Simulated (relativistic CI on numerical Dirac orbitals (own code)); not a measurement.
## At31+: sensitivity of the levels to the model

Base calculation: Dirac-Coulomb-Breit CI, orbitals from a KLI potential per configuration, a model potential for QED, unscaled Slater integrals.

CI space (outside the closed core [Ar] 3d10): 4s2 4p6 4d10 4f8, 4s2 4p6 4d10 4f7 5s, 4s2 4p6 4d9 4f9, 4s2 4p6 4d10 4f6 5s2, 4s2 4p6 4d10 4f7 5p, 4s2 4p5 4d10 4f9, 4s 4p6 4d10 4f9, 4s2 4p6 4d10 4f7 6s, 4p6 4d10 4f10, 4s2 4p6 4d10 4f7 7s, 4s 4p6 4d10 4f7 5s2, 4s 4p6 4d10 4f8 5s. Levels of other configurations are missing.

Variants: (1) configuration mixing switched off. Shifts of the energy above 4s2 4p6 4d10 4f8 7F_6, in cm⁻¹, for the lowest level and the first level of each name with at least 55 % of one term (blank where a level changes its place among those of its configuration and J or its character, or is not in the variant):

| Level | Base | Δ(1) |
| --- | --- | --- |
| 4s2 4p6 4d10 4f8 7F_6 | 0.0 | 0.0 |
| 4s2 4p6 4d10 4f8 7F_5 | 32412.6 | -303.3 |
| 4s2 4p6 4d10 4f8 7F_3 | 44209.1 | +30.4 |
| 4s2 4p6 4d10 4f8 7F_1 | 56136.7 | +145.2 |
| 4s2 4p6 4d10 4f8 3O_12 | 155771.8 | -697.2 |

At this charge energies of transitions that change n are usually good to better than 1 %, and those within a shell (Δn = 0) to a few per cent. Terms inside the open d or f shell come out 10 to 20 % too wide with unscaled integrals.

Ionisation energy from the two ground configurations alone: base 1173.32 eV. The NIST ASD value (theoretical) is 1180 eV.

LS names give the leading component of a level, which can be under half, so a name can repeat, a term be missing and a line seem to break the LS rules.

Cost: of two timed runs behind this, the shorter took 7.8 s of wall time and the longer 8.1 s, on one thread (processor not recorded).
